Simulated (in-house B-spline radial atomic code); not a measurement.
Whole-atom quantities along the 31-electron series, configuration [Ar] 3d10 4s2 4p1. Breit and QED terms are first order and not part of the total energy; the density at the nucleus is averaged over the nuclear charge. Computed with an all-electron radial atomic-structure program (B-spline basis): Dirac-Hartree-Fock, average of the configuration, finite nuclei.

For ions that NIST doesn't list, the configuration is carried over from the isoelectronic series.

| ion | Z | E/Z² (Eh) | Σ<r²> (bohr²) | n(0)/Z³ (bohr⁻³) | Lamb diamagnetic shielding (ppm) | repulsion over attraction | Breit energy (eV) | vacuum polarisation (eV) | Dirac less non-relativistic energy (Eh) |
| --- | --- | --- | --- | --- | --- | --- | --- | --- | --- |
| Db74+ | 105 | -3.1195 | 0.49975 | 13.72 | 14600.2 | 0.051625 | 1506.12 | -497.16 | -4467.23 |
| Sg75+ | 106 | -3.1348 | 0.4865 | 14.528 | 14883 | 0.050875 | 1560.67 | -530.53 | -4686.52 |
| Bh76+ | 107 | -3.1504 | 0.47368 | 15.394 | 15174 | 0.050131 | 1617.02 | -566.3 | -4915.73 |
| Hs77+ | 108 | -3.1663 | 0.46126 | 16.354 | 15474.3 | 0.04939 | 1675.3 | -604.85 | -5155.6 |
| Mt78+ | 109 | -3.1824 | 0.44924 | 17.239 | 15781.6 | 0.048659 | 1735.38 | -645.41 | -5405.06 |
| Ds79+ | 110 | -3.1989 | 0.4376 | 18.233 | 16099.3 | 0.04793 | 1797.55 | -689.19 | -5666.24 |
| Rg80+ | 111 | -3.2158 | 0.4263 | 19.389 | 16428.7 | 0.0472 | 1861.97 | -736.75 | -5940.16 |
| Cn81+ | 112 | -3.233 | 0.41536 | 20.574 | 16768.1 | 0.046476 | 1928.57 | -787.53 | -6226.1 |
| Fl83+ | 114 | -3.2688 | 0.39444 | 23.232 | 17483.1 | 0.045036 | 2068.97 | -901.05 | -6838.23 |
| Mc84+ | 115 | -3.2874 | 0.38444 | 24.777 | 17861 | 0.044316 | 2143.09 | -964.87 | -7166.36 |
| Lv85+ | 116 | -3.3064 | 0.37473 | 26.361 | 18251.8 | 0.043602 | 2219.85 | -1033.09 | -7509.02 |
| Ts86+ | 117 | -3.3259 | 0.3653 | 28.124 | 18658.5 | 0.042887 | 2299.57 | -1107.1 | -7868.34 |
| Og87+ | 118 | -3.346 | 0.35614 | 30.028 | 19081.4 | 0.042173 | 2382.35 | -1187.01 | -8244.68 |

With what power of Z does the column «Σ<r²> (bohr²)» change over this range?

A fit of the logarithm of its size against log Z from Z = 105 to 118 has slope -2.90. Unscreened non-relativistic hydrogenic orbitals would give -2.

Cost: 26 timed runs behind this needed 0.04 to 1.2 s of wall time each (median 0.2 s), on one thread (processor not recorded).
